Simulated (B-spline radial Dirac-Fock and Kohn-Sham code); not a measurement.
# Scattering functions of Rn⁸¹⁺

System: radon as Rn⁸¹⁺ in the configuration [He] 2s2 2p1.

The run's input, task.json:

```json
{"items": [{
  "Z": 86,
  "q": 81,
  "cfg": [[1, 0, 2], [2, 0, 2], [2, 1, 1]],
  "A": 222,
  "rrms": 5.6915,
  "do": ["scatter"],
  "s": [0.0, 0.05, 0.1, 0.15, 0.2, 0.25, 0.3, 0.35, 0.4, 0.45, 0.5, 0.6, 0.7, 0.8, 0.9, 1.0, 1.1, 1.2, 1.4, 1.6, 1.8, 2.0, 2.5, 3.0, 3.5, 4.0, 5.0, 6.0],
  "pz": [0, 0.1, 0.14, 0.21, 0.3, 0.43, 0.62, 0.89, 1.3, 1.9, 2.7, 3.8, 5.5, 8.0, 11.0, 17.0, 24.0, 34.0, 49.0, 71.0, 100.0],
  "hv_scatter": [1000, 2000, 5000, 10000, 17479.3, 30000, 50000, 1000000]
}]}
```

Command: `python xray_run.py task.json out`

These are calculated numbers from a radial B-spline solver; the model is Dirac-Fock orbitals of the configuration average with a finite nucleus. f₀ is the Fourier transform of the spherical electron density, S the Waller-Hartree incoherent function, and s = sin θ/λ. The electron scattering factor follows from the Mott-Bethe formula f_e = 0.023934 Å⁻¹·(Z − f₀)/s².

| s (Å⁻¹) | f₀ | S | f_e (Å) |
| --- | --- | --- | --- |
| 0 | 5.000 | 0.000 | – |
| 0.05 | 5.000 | 0.000 | 775.464 |
| 0.1 | 4.999 | 0.002 | 193.868 |
| 0.15 | 4.998 | 0.004 | 86.165 |
| 0.2 | 4.996 | 0.006 | 48.469 |
| 0.25 | 4.994 | 0.010 | 31.021 |
| 0.3 | 4.991 | 0.014 | 21.543 |
| 0.35 | 4.988 | 0.020 | 15.828 |
| 0.4 | 4.985 | 0.026 | 12.119 |
| 0.45 | 4.981 | 0.032 | 9.576 |
| 0.5 | 4.976 | 0.040 | 7.757 |
| 0.6 | 4.966 | 0.057 | 5.387 |
| 0.7 | 4.953 | 0.078 | 3.959 |
| 0.8 | 4.939 | 0.101 | 3.031 |
| 0.9 | 4.923 | 0.127 | 2.396 |
| 1 | 4.905 | 0.156 | 1.941 |
| 1.1 | 4.886 | 0.188 | 1.604 |
| 1.2 | 4.865 | 0.222 | 1.349 |
| 1.4 | 4.817 | 0.298 | 0.991 |
| 1.6 | 4.764 | 0.384 | 0.759 |
| 1.8 | 4.704 | 0.477 | 0.601 |
| 2 | 4.639 | 0.578 | 0.487 |
| 2.5 | 4.455 | 0.853 | 0.312 |
| 3 | 4.246 | 1.149 | 0.217 |
| 3.5 | 4.021 | 1.450 | 0.160 |
| 4 | 3.788 | 1.742 | 0.123 |
| 5 | 3.321 | 2.265 | 0.079 |
| 6 | 2.889 | 2.680 | 0.055 |

f₀ starts at the number of electrons, 5. The sum of ⟨r²⟩ over the electrons is 0.01304 bohr². For an ion f_e diverges as s goes to zero, because of the net charge.
